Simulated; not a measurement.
C$_{6}$H$_{5}$CuO, singlet, geometry from GFN2-xTB (such geometries of metal compounds can be far from the true shape). Base run: B3LYP/STO-3G.

Here is a job for the program.
Input:
```yaml
crystal:
  periodic: [false, false, false]
  atoms:
    - {symbol: Cu, position_ang: [0.18570993, 0.08131519, 0.31045826]}
    - {symbol: C, position_ang: [-1.69158748, -0.52365510, -0.52738324]}
    - {symbol: C, position_ang: [-0.70150524, -1.47033567, -0.87167620]}
    - {symbol: C, position_ang: [0.28648960, -0.81046375, -1.63550854]}
    - {symbol: C, position_ang: [-0.09297826, 0.54404009, -1.76328993]}
    - {symbol: C, position_ang: [-1.31549713, 0.72129759, -1.07843083]}
    - {symbol: H, position_ang: [-2.61114127, -0.73229888, -0.00827553]}
    - {symbol: H, position_ang: [-0.73605161, -2.52519129, -0.66032254]}
    - {symbol: H, position_ang: [1.13508477, -1.27547793, -2.10692370]}
    - {symbol: H, position_ang: [0.41642099, 1.28977982, -2.34892538]}
    - {symbol: H, position_ang: [-1.89887404, 1.62548294, -1.05188948]}
    - {symbol: O, position_ang: [1.63071372, 0.71402643, 2.72612537]}
    - {symbol: C, position_ang: [1.05895574, 0.46367574, 1.77029609]}
basis:
  gaussian:
    orbitals: STO-3G
hamiltonian:
  xc: b3lyp
```

Variants of this job, named by their change:

| change | basis functions | E (Eh) | core-seconds (rough) |
|---|---|---|---|
| base | 58 | -1924.57804 | 4 |
| basis = pcseg-0 | 97 | -1943.10361 | 4 |
| basis = def2-SV(P) | 132 | -1946.96656 | 7 |
| basis = 6-31G* | 151 | -1947.17640 | 7 |
| basis = def2-SVP | 154 | -1946.97948 | 7 |
| basis = pc-1 | 154 | -1947.33519 | 6 |
| basis = pcseg-1 | 154 | -1947.21596 | 7 |
| basis = 6-31G** | 166 | -1947.18510 | 7 |
| basis = cc-pVDZ | 166 | -1947.50764 | 9 |
| basis = def2-SVPD | 217 | -1947.00584 | 10 |
| basis = aug-pcseg-1 | 253 | -1947.23632 | 20 |
| basis = aug-cc-pVDZ | 265 | -1947.52646 | 20 |
| basis = def2-TZVP | 292 | -1947.56822 | 20 |

Totals compare only among sets that treat the same electrons; sets with core potentials leave the core out.
